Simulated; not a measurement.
Consider the formal exchange of groups at a B–F bond: `CB(N)F` + `OB(Cl)CCl` → `CB(N)B(O)Cl` + `FCCl`.

Gas-phase electronic energies from the program, PBE0-D4/def2-TZVP geometries. CCSD(T)/CBS is the MP2 limit (def2-TZVPP, def2-QZVPP) plus CCSD(T) − MP2 in def2-TZVPP, frozen cores. This one scheme is used for every species. One conformer a species, not always the lowest.

```csv
species,CCSD(T)/CBS(def2) energy (Eh)
`CB(N)F`,-220.47660
`OB(Cl)CCl`,-1059.49282
`CB(N)B(O)Cl`,-681.06305
`FCCl`,-598.81139
```

**Question.** Work out ΔE.

**Answer.** ΔE = (-681.06305) + (-598.81139) − (-220.47660) − (-1059.49282) = 0.09498 Eh = +249.4 kJ/mol.

Largest T1 diagnostic among the species: 0.013.

From BLYP to BHLYP (50 % exact exchange), in def2-TZVPP and without D4, ΔE moves by +19.1 kJ/mol. At CCSD(T), def2-SVP lies +3.9 kJ/mol from the extrapolated value and def2-TZVPP −1.1 kJ/mol. Leaving LDA and LC-ωPBE aside and taking each functional with its dispersion term where it has one, the values, not all of them listed here, spread over 23.7 kJ/mol, from revPBE-D4 to BHLYP-D4. LDA lies +10.9 kJ/mol from PBE without D4.

Wall times of runs on species here (5 to 12 atoms): revPBE-D4/def2-TZVPP single point (4 runs), 0.55 to 3.3 s each; PBE0-D4/def2-TZVP vibrational analysis (4 runs), 9.5 s to 3.6 min each. They ran on 2 to 4 threads of various AMD EPYC and Arm Neoverse processors (where recorded). Some hosts were shared with other jobs. The program was a development build.
